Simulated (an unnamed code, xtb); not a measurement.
System: HgF₂, net charge 0, singlet state. SMILES: [Hg]([F])[F]

Atoms: F1, Hg2, F3. Bonds: F1-Hg2, Hg2-F3.

Optimised bond lengths (Å) and angles (degrees) at several levels: GFN-FF with xtb; GFN2-xTB with xtb; HF/def2-TZVP with the unnamed code; SVWN5/def2-TZVP with the unnamed code; B3LYP-D3(BJ)/def2-TZVP with the unnamed code; PBE0/def2-TZVP with the unnamed code; MP2/def2-TZVP with the unnamed code.

```
coordinate  GFN-FF  GFN2-xTB  HF/def2-TZVP  SVWN5/def2-TZVP  B3LYP-D3(BJ)/def2-TZVP  PBE0/def2-TZVP  MP2/def2-TZVP
----------  ------  --------  ------------  ---------------  ----------------------  --------------  -------------
F1-Hg2       1.928     1.837         1.919            1.900                   1.935           1.918          1.912
Hg2-F3       1.928     1.838         1.919            1.900                   1.935           1.918          1.912
F1-Hg2-F3    180.0     113.3         180.0            180.0                   180.0           180.0          180.0
```
